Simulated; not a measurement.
Program: an electronic-structure code.

Input:

```yaml
crystal:
  periodic: [false, false, false]
  atoms:
    - { symbol: W, position_ang: [0.023076, 0.011068, -0.031013] }
    - { symbol: F, position_ang: [0.044642, 0.077091, 1.870807] }
    - { symbol: H, position_ang: [1.608795, -0.067028, 0.498557] }
    - { symbol: F, position_ang: [0.307627, 1.816542, -0.132464] }
    - { symbol: O, position_ang: [-1.770421, -0.065577, 0.369852] }
    - { symbol: H, position_ang: [-2.205062, -0.137519, 1.213606] }
    - { symbol: F, position_ang: [0.270847, -1.801049, -0.167382] }
    - { symbol: F, position_ang: [0.162995, 0.040171, -1.868763] }
basis:
  gaussian: { orbitals: def2-SVP }
hamiltonian:
  xc: hf
neb:
  order_check: false
  images: 5
  f_tol: 0.05
  max_iterations: 6
  final_atoms:
    - { symbol: W, position_ang: [-0.16372584, -0.56489044, -0.78212699] }
    - { symbol: F, position_ang: [-0.10070195, 1.40096928, 2.37123211] }
    - { symbol: H, position_ang: [0.57064444, 1.34290184, 1.76190745] }
    - { symbol: F, position_ang: [1.06128632, 0.59045047, 0.05738241] }
    - { symbol: O, position_ang: [-1.0724824, -0.71212609, 0.78366886] }
    - { symbol: H, position_ang: [-1.38309246, -0.28403239, 1.5718366] }
    - { symbol: F, position_ang: [-0.88388441, -2.0389364, -1.61354963] }
  initial_path: idpp
```

Launched with:

```bash
$ dft run input.yaml --threads 2 --pin off --max-ram 3072MiB --backend cpu --events-out ev --progress --plain --runs-dir out
```

Task: Does this input run?

Result: The program refused the input.

```
Error: invalid value for `neb.final_atoms`: lists 7 atoms but crystal.atoms has 8 — the final endpoint must contain the same atoms in the same order
```

Run time: the run behind this (8 atoms in its input) lasted 0.03 s of wall time on 2 threads of Intel Xeon 6975P-C (Granite Rapids). The host was shared, and the program was a development build.
